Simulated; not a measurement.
The numbers below are computed, except where a source is named.
Ag III, configuration [Kr] 4d9. Level of theory: Dirac Kohn-Sham, PBE, spin-unpolarised, spherical densities, finite nucleus; open shells fill j = l - 1/2 first; Fermi nuclear charge, rms radius 4.5454 fm (a radial shooting solver on a logarithmic mesh with Libxc functionals).

Radial electron density D(r) = 4 pi r^2 rho(r):

```
   r/bohr * D(r) (the largest magnitude, 76, reaches the edge; | marks zero)
 0.001588 | *
 0.001805 |  *
 0.002068 |  *
  0.00237 |   *
 0.002693 |    *
 0.003086 |     *
 0.003507 |       *
 0.004018 |        *
 0.004603 |          *
 0.005232 |             *
 0.005994 |               *
 0.006812 |                  *
 0.007805 |                      *
 0.008942 |                         *
  0.01016 |                             *
  0.01164 |                                 *
  0.01323 |                                    *
  0.01516 |                                       *
  0.01737 |                                         *
  0.01974 |                                           *
  0.02262 |                                           *
  0.02571 |                                          *
  0.02945 |                                         *
  0.03374 |                                       *
  0.03835 |                                     *
  0.04394 |                                     *
  0.04994 |                                      *
  0.05721 |                                        *
  0.06555 |                                             *
   0.0745 |                                                 *
  0.08535 |                                                     *
  0.09778 |                                                      *
   0.1111 |                                                    *
   0.1273 |                                                *
   0.1447 |                                          *
   0.1658 |                                     *
   0.1899 |                                    *
   0.2159 |                                     *
   0.2473 |                                         *
   0.2811 |                                           *
   0.3221 |                                          *
    0.369 |                                    *
   0.4194 |                           *
   0.4805 |                   *
   0.5461 |             *
   0.6256 |           *
   0.7168 |            *
   0.8146 |            *
   0.9333 |            *
    1.061 |           *
    1.215 |         *
    1.392 |      *
    1.582 |    *
    1.813 |  *
    2.061 | *
    2.361 |*
    2.705 *
    3.074 *
    3.522 *
    4.003 *
    4.586 *
```

D(r) has 4 maxima, at r = 0.0219, 0.0962, 0.288, 0.868 bohr, and minima at 0.0436, 0.188, 0.646 bohr, inside which lie 2.05, 11.18, 29.00 electrons.

The run behind this took 0.14 s of wall time on one thread (processor not recorded).
